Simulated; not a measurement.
Consider the formal exchange of groups at a Ge–S bond: `N=C(F)[S][GeH3]` + `[CH3][AlH][OH]` → `[OH][AlH][CH2][GeH3]` + `N=C(F)S`.

Program: an electronic-structure code. Geometries: PBE0-D4/def2-TZVP. ΔE: electronic, gas phase. CCSD(T)/CBS adds triple-zeta CCSD(T) − MP2 to the extrapolated MP2 energy (def2 sets, frozen cores). DFT in def2-TZVPP. For Ge outer-core shells are correlated without core-valence functions, which leaves a few kJ/mol of doubt a bond. Scalar relativity is left out up to krypton. One conformer a species, not always the lowest.

Is it downhill or uphill in electronic energy at CCSD(T)/CBS, and by how much? (Estimate.)

Computed: Uphill: ΔE = +49.8 kJ/mol.

What do these levels give: revPBE-D4, PBE, BLYP, BHLYP, MP2/def2-QZVPP, MP2/CBS(def2)? (Estimate.)

The program gave: revPBE-D4 56.4, PBE 55.9, BLYP 58.0, BHLYP 56.3, MP2/def2-QZVPP 51.3, MP2/CBS(def2) 51.7 kJ/mol.

What do rigid-rotor, harmonic-oscillator terms from PBE0-D4/def2-TZVP frequencies (298.15 K, 1 bar) make of the CCSD(T)/CBS value? (Best estimate.)

The program gave: ΔZPE = -3.3 kJ/mol, ΔH = +45.6 kJ/mol, ΔS = 1 J/(mol·K), ΔG = +45.5 kJ/mol. Modes under 50 cm⁻¹ make the entropy rough.

Largest T1 diagnostic among the species: 0.014.

At CCSD(T), def2-SVP lies +4.0 kJ/mol from the extrapolated value and def2-TZVPP −0.6 kJ/mol. Leaving LDA and LC-ωPBE aside and taking each functional with its dispersion term where it has one, the values, not all of them listed here, spread over 6.3 kJ/mol, from PBE-QIDH to BLYP-D4.

Wall times of runs on species here (6 to 11 atoms): revPBE-D4/def2-TZVPP single point (4 runs), 0.75 to 2.6 s each; LC-wPBE/def2-TZVPP single point (4 runs), 1 to 3.2 s each; MP2/def2-QZVPP single point (4 runs), 7 to 22 s each; PBE0-D4/def2-TZVP vibrational analysis (4 runs), 33 s to 2.1 min each. They ran on 2 to 4 threads of AMD EPYC 9R45 or Arm Neoverse V2 (where recorded). Some hosts were shared, and the program was a development build.
